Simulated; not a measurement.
Consider the formal exchange of groups at the Al–O bond: `[OH][Al]([OH])[F]` + `COC1=C(F)C1` → `C[O][Al]([OH])[F]` + `OC1=C(F)C1`.

Calculated with an electronic-structure code (gas phase, PBE0-D4/def2-TZVP geometries, no zero-point term in ΔE). CCSD(T)/CBS is the MP2 limit (def2-TZVPP, def2-QZVPP) plus CCSD(T) − MP2 in def2-TZVPP, frozen cores. This one scheme is used for every species. Functionals use def2-TZVPP. One conformer a species, not always the lowest.

```csv
level,ΔE (kJ/mol)
PBE0,13.9
MP2/def2-QZVPP,20.4
```

Question: What does CCSD(T)/CBS give? (Estimate.)

Answer: Computed: +18.0 kJ/mol. The listed levels differ from it by -4.1, 2.4 kJ/mol.

Largest T1 diagnostic among the species: 0.012.

In def2-TZVPP, CCSD(T) changes the Hartree–Fock value by +7.1 kJ/mol (the triples alone add +1.8 kJ/mol) and MP2 changes it by +9.4 kJ/mol.

CCSD(T)/CBS has its own doubt, a few kJ/mol and more with outer-core shells, so smaller differences from it don't rank the levels.

Wall times of runs on species here: PBE0-D4/def2-TZVP vibrational analysis (3 runs), 79 s to 4 min each. They ran on 2 threads of Intel Xeon Platinum 8259CL (where recorded). Some shared hosts; development build.
